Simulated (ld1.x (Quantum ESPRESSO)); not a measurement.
How hard is this plutonium (Pu) TM potential?

plutonium, norm-conserving Troullier–Martins (Kleinman–Bylander form), made with ld1.x (Quantum ESPRESSO) 7.5 (LDA (PZ), scalar-relativistic). Core [Xe] 4f14 5d10, reference 5f6 6s2 6p6 6d0 7s2 7p0. Waves: 6s (bound): rc 1.75 bohr; 6p (bound): rc 1.85 bohr; 6d (bound, empty): rc 4.20 bohr; 5f (bound): rc 1.50 bohr. Local part: all-electron potential smoothed inside 2.20 bohr (lloc = -1). Core correction: none.

Occupied shells without a wave of their own: 7s. They enter only through the test configuration that unscreens the potential.

The pseudo-atom Hamiltonian at the reference potential is diagonalised in spherical Bessel functions j_l(qr) that vanish at 20 bohr, with q² up to the cutoff. All-electron valence levels (Ry): 6s -3.6199, 7s -0.2971, 6p -1.6564, 7p -0.0755, 6d -0.1095, 5f -0.1562.

Question: How do the lowest levels (Ry) of each channel move with the cutoff, and are there ghosts?

Answer:

```csv
cutoff (Ry),s #1,s #2,s #3,p #1,p #2,d #1,d #2,f #1,f #2,Σ f·Δε (mRy)
8,-3.1619,-0.2299,0.0152,-1.5724,-0.0708,-0.1077,0.0568,0.0976,0.2044,3058.8
18,-3.5742,-0.2813,0.0066,-1.6240,-0.0736,-0.1095,0.0566,0.0976,0.2039,1821.3
40,-3.6099,-0.2866,0.0057,-1.6538,-0.0755,-0.1095,0.0566,0.0974,0.2020,1559.8
60,-3.6186,-0.2878,0.0056,-1.6562,-0.0756,-0.1095,0.0566,0.0859,0.1067,1456.5
110,-3.6199,-0.2879,0.0055,-1.6564,-0.0756,-0.1095,0.0566,-0.1549,0.0981,7.5
180,-3.6199,-0.2880,0.0055,-1.6564,-0.0756,-0.1095,0.0566,-0.1561,0.0981,0.2
400,-3.6199,-0.2880,0.0055,-1.6564,-0.0756,-0.1095,0.0566,-0.1561,0.0981,0.0
```

Result: no extra level below or beside the all-electron valence levels (s, p, d, f tested); 10 mRy is reached at 110 Ry and 1 mRy at 140 Ry.

Its largest configuration-test error is +649 meV.

The calculation behind this took 5.5 s of wall time on one thread (processor not recorded).
